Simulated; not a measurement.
Spin states of [WCl5]+ ([Cl][W+]([Cl])([Cl])([Cl])[Cl]). Each multiplicity (1, 3) was relaxed separately from this start (or a copy with other small noise):

```xyz
6

W      0.0095     0.0051     0.0060
Cl     1.8414    -0.3873    -1.1029
Cl     0.9135    -0.9500     1.8074
Cl    -0.8851     0.9535    -1.8266
Cl    -1.6387    -1.5069     0.0263
Cl    -0.2406     1.8857     1.0898
```

Charge 1. Energies are electronic, without zero-point terms. Only these multiplicities were tried. The multiplicity alone is fixed; the spatial state is the one that the search reached.

Problem. Give the order of the spin states from B3LYP (VWN5)/def2-TZVP with def2 ECPs (unrestricted).

Solution. Singlet < triplet. The singlet lies lowest; the triplet follows 38.3 kcal/mol above it.

```json
[
 {"state": "singlet", "ΔE (kcal/mol)": "0.0", "<S²>": "0.00", "point group": "D3h", "bonding": "same bonds, trigonal bipyramidal", "Hessian": "minimum"},
 {"state": "triplet", "ΔE (kcal/mol)": "38.3", "<S²>": "2.01", "point group": "Cs", "bonding": "same bonds, five-coordinate with largest angles of 163° and 119°, with a short Cl···Cl contact of 2.66 Å", "Hessian": "minimum"}
]
```

- singlet: distances W1–Cl2 2.223 Å, W1–Cl3 2.269 Å, W1–Cl4 2.269 Å, W1–Cl5 2.224 Å, W1–Cl6 2.223 Å; angles at W1 90, 90, 90, 90, 90, 90, 120, 120, 120, 180°.
- triplet: distances W1–Cl2 2.208 Å, W1–Cl3 2.244 Å, W1–Cl4 2.509 Å, W1–Cl5 2.208 Å, W1–Cl6 2.306 Å; angles at W1 67, 91, 91, 96, 97, 97, 118, 118, 119, 163°.

Spin–orbit coupling is left out, which matters for heavy atoms.
